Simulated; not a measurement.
Reactions of `O[SiH]([SiH3])[O][AlH2]`.

Computed with an electronic-structure code on PBE0-D4/def2-TZVP structures; ΔE is electronic, products minus reactants. CCSD(T)/CBS is the MP2 limit (def2-TZVPP, def2-QZVPP) plus CCSD(T) − MP2 in def2-TZVPP, frozen cores. This one scheme is used for every species. Functionals use def2-TZVPP. B3LYP here is the variant with VWN-RPA as its local correlation; programs differ in this. def2 core potentials past Kr. For Ge, I outer-core shells are correlated without core-valence functions, which leaves a few kJ/mol of doubt a bond. Scalar relativity is left out up to krypton. One conformer a species, not always the lowest.

| reaction | CCSD(T)/CBS(def2) (kcal/mol) |
| --- | --- |
| `O[SiH]([SiH3])[O][AlH2]` + HI → `[SiH3]I` + `O[SiH2][O][AlH2]` | -22.8 |
| `O[SiH]([SiH3])[O][AlH2]` + `C=C[SiH2]O` → `C=C[SiH2]O[SiH3]` + `O[SiH2][O][AlH2]` | ? |
| `O[SiH]([SiH3])[O][AlH2]` + `C=C=C([SiH3])[SiH3]` → `C=C=[C]([AlH2])[SiH3]` + `O[SiH]([SiH3])O[SiH3]` | 9.4 |
| `O[SiH]([SiH3])[O][AlH2]` + `BO` → `BO[SiH3]` + `O[SiH2][O][AlH2]` | ? |
| `O[SiH]([SiH3])[O][AlH2]` + `O[SiH3]` → `O[SiH]([SiH3])O[SiH3]` + `[OH][AlH2]` | 1.2 |
| `O[SiH]([SiH3])[O][AlH2]` + `N[Si]1(Cl)CO1` → `[AlH2][NH][Si]1(Cl)CO1` + `O[SiH](O)[SiH3]` | 13.4 |
| `O[SiH]([SiH3])[O][AlH2]` + `[SiH3]N[SiH2]S` → `O[SiH]([SiH3])N[SiH3]` + `[AlH2][O][SiH2]S` | 0.2 |
| `O[SiH]([SiH3])[O][AlH2]` + `CO[SiH](O)F` → `CO[SiH](F)O[SiH3]` + `O[SiH2][O][AlH2]` | ? |
| `O[SiH]([SiH3])[O][AlH2]` + `O[B](F)[GeH3]` → `O[SiH2][O][AlH2]` + `O[B](F)[GeH2][SiH3]` | -7.9 |

**Question.** Fill in the missing values. (Estimate.)

**Answer.** The calculation gave: `O[SiH]([SiH3])[O][AlH2]` + `C=C[SiH2]O` → `C=C[SiH2]O[SiH3]` + `O[SiH2][O][AlH2]`: -27.7 kcal/mol; `O[SiH]([SiH3])[O][AlH2]` + `BO` → `BO[SiH3]` + `O[SiH2][O][AlH2]`: -21.7 kcal/mol; `O[SiH]([SiH3])[O][AlH2]` + `CO[SiH](O)F` → `CO[SiH](F)O[SiH3]` + `O[SiH2][O][AlH2]`: -27.3 kcal/mol.

Largest T1 diagnostic: 0.014, for `BO`.

Wall-clock times of runs on species here (2 to 14 atoms): PBE0-D4/def2-TZVPP single point (23 runs), 0.35 to 10 s each on 2 to 4 threads, plus one NVIDIA H100 GPU for 2 of the runs; PBE0-D4/def2-TZVP vibrational analysis (16 runs), 3.6 s to 4 min each on 2 to 4 threads, plus one NVIDIA H100 GPU for 2 of the runs. They ran on various AMD EPYC, Arm Neoverse and Intel Xeon processors (where recorded). Some hosts and some GPUs were shared, so the times are rough. The program was a development build.
